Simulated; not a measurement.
`N[SiH](Br)C=O` + `FCc1ccccc1` → `N[SiH](Br)CF` + `O=Cc1ccccc1`  (formal exchange of groups at the Si–C bond)

Gas-phase electronic energies from the program, PBE0-D4/def2-TZVP geometries. CBS: MP2 limit from def2 TZ/QZ plus the TZ coupled-cluster correction, frozen cores. DFT in def2-TZVPP. B3LYP here is the variant with VWN-RPA as its local correlation; programs differ in this. For Br outer-core shells are correlated without core-valence functions, which leaves a few kJ/mol of doubt a bond. Scalar relativity is left out up to krypton. One conformer a species, not always the lowest.

| level | ΔE (kcal/mol) |
| --- | --- |
| ωB97X-V | -8.5 |
| ωB97M-V | -8.5 |
| B2PLYP | -9.1 |
| PBE | -9.2 |
| B3LYP | -9.2 |
| MP2/def2-QZVPP | -8.9 |
| MP2/CBS(def2) | -8.9 |
| CCSD/CBS(def2) | -8.0 |

What does CCSD(T)/CBS give? (Estimate.)

The program gave: -8.3 kcal/mol. The listed levels differ from it by -0.2, -0.2, -0.8, -0.9, -0.9, -0.6, -0.6, 0.3 kcal/mol.

Largest T1 diagnostic among the species: 0.013.

CCSD(T)/CBS has its own doubt, a few kJ/mol and more with outer-core shells, so smaller differences from it don't rank the levels.

Wall times of runs on species here (9 to 15 atoms): PBE0-D4/def2-TZVPP single point (4 runs), 3.2 to 17 s each on 2 to 4 threads, plus one NVIDIA H100 GPU for one of the runs; PBE0-D4/def2-TZVP vibrational analysis, 10 min on 4 threads. They ran on various AMD EPYC and Arm Neoverse processors. The hosts and some GPUs were shared, and the program was a development build.
